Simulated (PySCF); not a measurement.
These are PBE-D3(BJ)/def2-TZVP // B3LYP-D3(BJ)/def2-TZVP in PySCF 2.14.0 values and carry that method's errors.

```python
import json, numpy as np
from pyscf import gto, dft
from fastk import lowrank_exchange
atoms = """
F     -1.314470    -0.937040    -0.485710
Ge     0.012720    -0.009570     0.087440
F     -0.307730     1.619580    -0.352240
F      1.379690    -0.500000    -0.829610
H      0.229790    -0.172970     1.580130
"""
def scf(charge, spin, dm0=None):
    mol = gto.M(atom=atoms, basis='def2-tzvp', ecp={}, charge=charge, spin=spin, verbose=4, max_memory=5040)
    mf = dft.KS(mol, xc='pbe').density_fit(auxbasis="def2-universal-jkfit")
    mf.disp = 'd3bj'
    mf.grids.level = 3
    mf.conv_tol = 1e-8
    mf.max_cycle = 60
    mf.kernel(dm0)
    if not mf.converged:
        mf = mf.newton().run(mf.mo_coeff, mf.mo_occ).undo_soscf()
    return mf
mf = scf(0, 0)
lowrank_exchange(mf)  # same exchange matrices as the stock routine, built faster for response steps
e, occ = np.ravel(mf.mo_energy), np.ravel(mf.mo_occ)
ev = 27.211386245988
occupied, empty = np.sort(e[occ > 0]) * ev, np.sort(e[occ == 0]) * ev
print("highest occupied levels (eV):", np.round(occupied[-6:], 3))
print("lowest empty levels (eV):", np.round(empty[:6], 3))
res = dict(converged=bool(mf.converged), energy=mf.e_tot, dispersion=float(mf.get_dispersion()) if mf.do_disp() else 0.0, nlc=bool(mf.do_nlc()), nao=mf.mol.nao, cycles=mf.cycles,
           occupied=occupied[-8:].tolist(), empty=empty[:8].tolist(), dipole=mf.dip_moment().tolist(), s2=float(mf.spin_square()[0]),
           mulliken=mf.mulliken_pop(verbose=3)[1].tolist(), meta_lowdin=mf.mulliken_meta(verbose=3)[1].tolist())
mf.grids = dft.gen_grid.Grids(mf.mol).set(level=1).build()  # coarser grid for the response steps
for singlet, n in ((True, 6), (False, 3)):
    td = mf.TDA(); td.singlet = singlet; td.nstates = n; td.conv_tol = 1e-4; td.kernel(); td.analyze(verbose=3)
    res["singlets" if singlet else "triplets"] = dict(e=(td.e * ev).tolist(), converged=np.ravel(td.converged).tolist(), f=td.oscillator_strength().tolist() if singlet else None)
json.dump(res, open("result.json", "w"))
```

Output (fastk is a local helper that only speeds up exchange builds; the second block of atomic charges is the meta-Löwdin one):

```
nuclear repulsion = 329.407896669549
number of shells = 53
number of NR pGTOs = 246
number of NR cGTOs = 147
basis = def2-tzvp
ecp = {}

******** <class 'pyscf.df.df_jk.DFRKS'> ********
method = DFRKS
initial guess = minao
damping factor = 0
level_shift factor = 0
DIIS = <class 'pyscf.scf.diis.CDIIS'>
diis_start_cycle = 1
diis_space = 8
diis_damp = 0
SCF conv_tol = 1e-08
SCF conv_tol_grad = None
SCF max_cycles = 60
direct_scf = False
XC library pyscf.dft.libxc version 7.1.2
    S. Lehtola, C. Steigemann, M. J. T. Oliveira, and M. A. L. Marques,  SoftwareX 7, 1–5 (2018)
XC functionals = pbe
    J. P. Perdew, K. Burke, and M. Ernzerhof,  Phys. Rev. Lett. 77, 3865 (1996)
    J. P. Perdew, K. Burke, and M. Ernzerhof,  Phys. Rev. Lett. 78, 1396 (1997)
    J. P. Perdew, K. Burke, and M. Ernzerhof,  Phys. Rev. Lett. 77, 3865 (1996)
    J. P. Perdew, K. Burke, and M. Ernzerhof,  Phys. Rev. Lett. 78, 1396 (1997)
radial grids:
    Treutler-Ahlrichs [JCP 102, 346 (1995); DOI:10.1063/1.469408] (M4) radial grids

becke partition: Becke, JCP 88, 2547 (1988); DOI:10.1063/1.454033
grids dens level: 3
symmetrized grids: False
small_rho_cutoff = 0
Initial guess from minao.
tot grids = 73240
Calc dispersion correction with DFTD3.
Parameters: xc=pbe, version=d3bj, atm=False
init E= -2376.37645676004
  HOMO = -0.370910346794226  LUMO = -0.0629747021458668  gap/eV = 8.37936
cycle= 1 E= -2376.55698553318  delta_E= -0.181  |g|= 1.37  |ddm|= 1.96
  HOMO = -0.213435547787111  LUMO = -0.0514130232128638  gap/eV = 4.40886
cycle= 2 E= -2375.44262309206  delta_E= 1.11  |g|= 3.09  |ddm|= 2.11
  HOMO = -0.35685138266743  LUMO = -0.0661315660143313  gap/eV = 7.91089
cycle= 3 E= -2376.77965482766  delta_E= -1.34  |g|= 0.292  |ddm|= 1.61
  HOMO = -0.348485655116532  LUMO = -0.0596549298560599  gap/eV = 7.85948
cycle= 4 E= -2376.78956256799  delta_E= -0.00991  |g|= 0.0961  |ddm|= 0.184
  HOMO = -0.353357603163431  LUMO = -0.0641786125355939  gap/eV = 7.86896
cycle= 5 E= -2376.79051769497  delta_E= -0.000955  |g|= 0.015  |ddm|= 0.0384
  HOMO = -0.352251748164263  LUMO = -0.0627756991884679  gap/eV = 7.87704
cycle= 6 E= -2376.79056990448  delta_E= -5.22e-05  |g|= 0.00223  |ddm|= 0.013
  HOMO = -0.352472074234771  LUMO = -0.062925379854403  gap/eV = 7.87897
cycle= 7 E= -2376.79057064714  delta_E= -7.43e-07  |g|= 0.000137  |ddm|= 0.00106
  HOMO = -0.352480602987513  LUMO = -0.0629338226335842  gap/eV = 7.87897
cycle= 8 E= -2376.79057065043  delta_E= -3.29e-09  |g|= 5.49e-05  |ddm|= 0.000181
  HOMO = -0.352475664333998  LUMO = -0.0629284080622901  gap/eV = 7.87898
Extra cycle  E= -2376.79057064878  delta_E= 1.65e-09  |g|= 0.00012  |ddm|= 0.000102
converged SCF energy = -2376.79057064878
highest occupied levels (eV): [-10.355 -10.355  -9.997  -9.997  -9.782  -9.591]
lowest empty levels (eV): [-1.712 -0.489 -0.489  1.513  3.85   5.731]
Calc dispersion correction with DFTD3.
Parameters: xc=pbe, version=d3bj, atm=False
Dipole moment(X, Y, Z, Debye):  0.33397, -0.25115,  2.29420
 ** Mulliken atomic charges  **
charge of    0F =     -0.30253
charge of    1Ge =      0.86893
charge of    2F =     -0.30251
charge of    3F =     -0.30247
charge of    4H =      0.03858
 ** Mulliken atomic charges  **
charge of    0F =     -0.45705
charge of    1Ge =      1.41783
charge of    2F =     -0.45703
charge of    3F =     -0.45700
charge of    4H =     -0.04675
tot grids = 25792

******** <class 'pyscf.tdscf.rks.TDA'> for <class 'pyscf.df.df_jk.DFRKS'> ********
nstates = 6 singlet
deg_eia_thresh = 1.000e-03
wfnsym = None
conv_tol = 0.0001
eigh lindep = 1e-12
eigh level_shift = 0
eigh max_cycle = 100

Excitation energies (eV)
[8.20131544 8.50143836 8.50161026 8.54780519 8.79675846 8.79694003]

** Singlet excitation energies and oscillator strengths **
Excited State   1:      8.20132 eV    151.18 nm  f=0.0000
Excited State   2:      8.50144 eV    145.84 nm  f=0.0093
Excited State   3:      8.50161 eV    145.84 nm  f=0.0093
Excited State   4:      8.54781 eV    145.05 nm  f=0.1395
Excited State   5:      8.79676 eV    140.94 nm  f=0.0106
Excited State   6:      8.79694 eV    140.94 nm  f=0.0106

******** <class 'pyscf.tdscf.rks.TDA'> for <class 'pyscf.df.df_jk.DFRKS'> ********
nstates = 3 triplet
deg_eia_thresh = 1.000e-03
wfnsym = None
conv_tol = 0.0001
eigh lindep = 1e-12
eigh level_shift = 0
eigh max_cycle = 100

Excitation energies (eV)
[7.38197391 7.87681419 8.05686921]

** Triplet excitation energies and oscillator strengths **
Excited State   1:      7.38197 eV    167.96 nm  f=0.0000
Excited State   2:      7.87681 eV    157.40 nm  f=0.0000
Excited State   3:      8.05687 eV    153.89 nm  f=0.0000
```

Cost: about 17 core-seconds (a rough figure).
